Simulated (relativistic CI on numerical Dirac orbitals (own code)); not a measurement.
**Sensitivity of the levels of Fl2+ to α and to the nuclear radius**

Method of calculation: Dirac-Coulomb-Breit CI, separate exchange-only KLI orbitals for each configuration, valence Slater integrals scaled by 0.85, P86 correlation energy added to each configuration, derivatives by finite differences, QED left out (own radial code, finite nucleus).

Configuration list (outside the closed core [Rn] 5f14): 6d¹⁰7s², 6d¹⁰7s7p, 6d¹⁰7s7d, 6d⁹7s²7p, 6d⁹7s²6f, 6d¹⁰7s8s, 6d¹⁰7p², 6d⁹7p³, 6d⁹6f7p². Double excitations out of closed p, d and f shells are left out; levels of such configurations are missing from the list, as are those of other unlisted configurations, and high levels can miss mixing partners.

With x = (α/α₀)² − 1 an excitation energy changes as ω = ω₀ + qx; K = 2q/ω₀ is the relative enhancement. Terms are leading LS components, so labels can repeat. The field-shift factor is F = δν/δ⟨r²⟩ for the transition from the lowest level.

Lowest level 6d¹⁰7s² ¹S0.

```tsv
Level	ω₀ (cm⁻¹)	q (cm⁻¹)	K	F (GHz/fm²)
6d¹⁰7s7p ³P°0	64789.2	56810	1.75	-1280
6d¹⁰7s7p ³P°1	71777.7	56360	1.57	-1240
6d⁹7s²7p ³P°2	82196.5	-167000	-4.06	456
6d⁹7s²7p ³F°3	85661.9	-171700	-4.01	494
6d⁹7s²7p ³F°2	114536.1	-115800	-2.02	418
6d¹⁰7s7p ³P°2	118709.1	122100	2.06	-1310
6d⁹7s²7p ³D°1	121614.2	-46040	-0.757	-98
6d¹⁰7s7p ¹P°1	129466.0	33050	0.511	-537
6d⁹7s²7p ³F°4	135396.0	-58300	-0.861	216
6d⁹7s²7p ¹D°2	138515.5	-49870	-0.72	152
6d⁹7s²7p ³D°3	140525.5	-57820	-0.823	218
6d⁹7s²7p ¹P°1	146181.2	-7899	-0.108	-133
6d⁹7s²7p ³P°0	165300.8	-35360	-0.428	287
```

For a near-neutral ion this model can misplace configurations by up to about 10,000 cm⁻¹ (more where the count of f electrons changes) and terms by 10 to 25 % of their spread. Rates follow the energies as ν³ (E1, M1) or ν⁵ (E2), so they and the lifetimes can be off by large factors. The fine structure of a lone outer electron comes out too small, for d and f at times inverted, and misplaced configurations move strength between like terms.
